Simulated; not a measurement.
Someone proposes this structure and relaxes it. F2H4OSi2 (intended: SMILES F[SiH2]O[SiH2]F), torsions set: F1-Si2-O3-Si4 = 180 deg, Si2-O3-Si4-F5 = 180 deg.

```xyz
9

F      2.8888    -0.5525     0.1811
Si     1.3389     0.1017     0.2932
O      0.2257    -0.9447    -0.4988
Si    -1.3221    -0.2084    -0.3390
F     -2.4965    -1.1613    -1.0878
H      0.9859     0.2391     1.7156
H      1.3374     1.4260    -0.3494
H     -1.6654    -0.0076     1.0788
H     -1.2928     1.1077    -0.9938
```
Charge 0, spin multiplicity 1.

Problem. Where does a relaxation with PBE0/def2-TZVP, restricted take it?

Solution. After 18 energy evaluations the energy has fallen by 88.9 kJ/mol and the intended bonds are there. The end point (C2, close to C2v): saddle of order 1 or more (51i, 19i cm⁻¹; values under 40i may be noise). The set torsions now read 3, 1°. The lowest imaginary mode moves mainly H6, H9, H8, H7, O3. The symmetry of the start probably held the run here.
Followed downhill from there, the structure relaxes by a further 0.54 kJ/mol and now the bonds are those of the previous point (now against before: sorted bond angles differing by up to 13°). The end point (C1, close to Cs): very flat minimum (lowest mode 3 cm⁻¹; its symmetry is not resolved). The set torsions now read 80, -77°.

Final geometry:
```xyz
9

F      2.2596    -1.0596    -0.2016
Si     1.5088     0.2012     0.4113
O      0.0210     0.3024    -0.2262
Si    -1.5398    -0.1254    -0.3295
F     -1.6554    -1.5235    -1.0789
H      1.4234     0.0017     1.8741
H      2.2650     1.4092     0.0301
H     -2.1102    -0.2972     1.0240
H     -2.2495     0.8836    -1.1385
```

Another start of this set ends 1.39 kJ/mol lower at this level (same bonds; that end against this one: another conformation, F–Si–O–Si torsions 49° against 77/80°). Bonds are judged by distance (1.2 times the sum of covalent radii, 1.32 for bridging hydrogen, 1.5 where pieces are held stiffly; atoms across a flat four-ring of two O, N, S or halogen bridges, and doubly bridged s-block atoms, are not joined).
